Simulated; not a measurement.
Reactions of CH4InNO3 (`[NH2][In]([OH])[C](=O)O`).

Isolated molecules relaxed with PBE0-D4/def2-TZVP; ΔE leaves out vibrations. CBS: MP2 limit from def2 TZ/QZ plus the TZ coupled-cluster correction, frozen cores. This one scheme is used for every species, atoms too. For atomizations the MP2-based limit and the directly extrapolated one differ by several kJ/mol either way, and by 10 to 25 for some Ge, Se and Sn compounds, so smaller differences from it don't rank the levels. No spin–orbit coupling; open shells (•) take unrestricted orbitals. Spin–orbit coupling would lower the free atoms: a little for C, O; strongly for In. def2 core potentials past Kr. Bonds to Br, Ge, In are less sure, by a few kJ/mol each and by 10 to 20 or more in all where they break to atoms, as the def2 sets lack core-valence functions. Scalar relativity is left out up to krypton. One conformer a species, not always the lowest.

Order these by ΔE at CCSD(T)/CBS, lowest first. (An estimate is asked.)
A. `[NH2][In]([OH])[C](=O)O` → C• + 4 H• + In• + N• + 3 O•
B. `[NH2][In]([OH])[C](=O)O` + `[CH3][GeH2][Br]` → `[NH2][In]([OH])[Br]` + `[CH3][GeH2][C](=O)O`
C. `[NH2][In]([OH])[C](=O)O` + H₂ → `[NH2][InH][OH]` + `O=CO`
D. `[NH2][In]([OH])[C](=O)O` → `[NH2][InH][OH]` + `O=C=O`
E. `[NH2][In]([OH])[C](=O)O` + H₂S → `[NH2][In]([OH])[SH]` + `O=CO`
F. `[NH2][In]([OH])[C](=O)O` + HBr → `[NH2][In]([OH])[Br]` + `O=CO`
G. `[NH2][In]([OH])[C](=O)O` → `O=[C]O`• + `[NH2][In][OH]`•
H. `[NH2][In]([OH])[C](=O)O` + CH₄ → `[CH3][In]([NH2])[OH]` + `O=CO`

F (-153.3 kJ/mol), E (-103.9 kJ/mol), B (-48.8 kJ/mol), C (-36.2 kJ/mol), D (-23.9 kJ/mol), H (+1.3 kJ/mol), G (+266.8 kJ/mol), A (+3668.4 kJ/mol).

Largest T1 diagnostic: 0.022, for `O=[C]O`•.

Wall-clock times of runs on species here (2 to 11 atoms): PBE0-D4/def2-TZVP relaxation (15 runs), 0.15 to 72 s each on 2 to 4 threads, plus one NVIDIA H100 GPU for 2 of the runs; PBE0-D4/def2-TZVP vibrational analysis (14 runs), 0.15 s to 1.7 min each on 2 to 4 threads, plus one NVIDIA H100 GPU for 2 of the runs. They ran on various AMD EPYC and Arm Neoverse processors (where recorded). Some hosts and some GPUs were shared with other jobs. The program was a development build.
